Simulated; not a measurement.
System: difluoro(dimethyl)silane, C2H6F2Si (charge 0, singlet). 
Coordinates optimised at B3LYP-D3(BJ)/def2-TZVP:
SMILES: C[Si](C)(F)F
```xyz
11

Si     0.0009     0.0310    -0.0062
F      0.0726     1.2283     1.0557
F     -0.0176     0.7265    -1.4492
C     -1.5897    -0.8810     0.2337
C      1.5371    -0.9873     0.1424
H     -2.4411    -0.2061     0.1292
H     -1.6335    -1.3313     1.2275
H     -1.6958    -1.6782    -0.5048
H      1.6080    -1.4415     1.1328
H      1.5457    -1.7885    -0.5995
H      2.4249    -0.3716    -0.0129
```

Basis-set convergence of Hartree-Fock and CCSD correlation energies (hartree) with the program. Cores are frozen in the correlated levels unless marked. Spin-orbit coupling is left out. Non-relativistic.

| basis | functions | E(HF) | E(corr, CCSD) |
|---|---|---|---|
| aug-cc-pV(D+d)Z | 178 | -567.24852 | -0.85333 |
| aug-cc-pV(T+d)Z | 377 | -567.34710 | -1.03092 |
| aug-cc-pV(Q+d)Z | 685 | -567.37031 | -1.09018 |

Extrapolating the two largest sets (X = 3 and 4) as X^-3: E(corr) = (64·(-1.09018) - 27·(-1.03092))/37 = -1.1334 Eh, an estimate of the basis-set limit. The largest set recovers 96.2 % of it, the smallest 75.3 %.
